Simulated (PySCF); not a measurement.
A PySCF script (with the pyscf-properties extension) for the NMR shieldings of `FB(F)C1=C(F)[C@@H]1C(F)F`, C4H2BF5, on a GFN2-xTB geometry:

```python
import basis_set_exchange as bse
import numpy as np
from pyscf import gto, dft
from pyscf.prop import nmr

atoms = """
F     2.703926   -0.973689    0.212912
B     2.180203    0.221547    0.374225
F     2.962409    1.111195    0.941335
C     0.762773    0.550658   -0.079804
C    -0.270066    1.350709   -0.188973
F    -0.810478    2.517851   -0.020267
C    -0.526560   -0.006993   -0.708619
C    -1.374167   -0.979085    0.091780
F    -1.206538   -0.786059    1.419902
F    -2.692665   -0.783822   -0.160547
H    -0.581713   -0.189825   -1.776988
H    -1.145926   -2.033174   -0.130985
"""
names = dict.fromkeys(["F", "B", "C", "H"], "pcSseg-1")
basis = {el: gto.basis.parse(bse.get_basis(n, elements=[el], fmt="nwchem")) for el, n in names.items()}
mol = gto.M(atom=atoms, basis=basis, charge=0, verbose=0)
mf = dft.RKS(mol, xc="PBE0")
mf.grids.level = 2
mf.grids.alignment = dft.numint.BLKSIZE   # the property module wants whole blocks of grid points
mf.conv_tol = 1e-9
mf.kernel()

calc = nmr.RKS(mf)   # GIAO
C = mf.mo_coeff
Co = C[:, mf.mo_occ > 0]
resp = mf.gen_response(singlet=True, hermi=2)
def vind(x):   # induced exchange potential for any number of trial vectors
    d = np.einsum("pi,xij,qj->xpq", C, 2 * x.reshape(-1, C.shape[1], Co.shape[1]), Co, optimize=True)
    return np.einsum("xpq,pi,qj->xij", resp(d - d.transpose(0, 2, 1)), C, Co, optimize=True).ravel()
mo1, _ = nmr.rhf.solve_mo1(calc, with_cphf=vind)
sigma = calc.kernel(mo1)
for i, s in enumerate(sigma):   # ppm
    print("%2d %-2s %9.2f" % (i, mol.atom_pure_symbol(i), np.trace(s) / 3))
```

**Question.** What are the results?

**Answer.** 
```
 0 F     254.11
 1 B      82.10
 2 F     247.41
 3 C     111.40
 4 C      10.72
 5 F     267.56
 6 C     151.55
 7 C      67.19
 8 F     314.90
 9 F     309.50
10 H      29.15
11 H      25.41
```

These numbers come from an equivalent density-fitted implementation of the same equations, which agrees with the script to about 0.01 ppm for H and up to a few tenths of a ppm for heavy atoms, so last digits may differ.

Size and cost of the density-fitted run: 180 basis functions, 57 s wall time on 1 thread of an Arm Neoverse N1, shared host; peak memory 0.8 GiB.
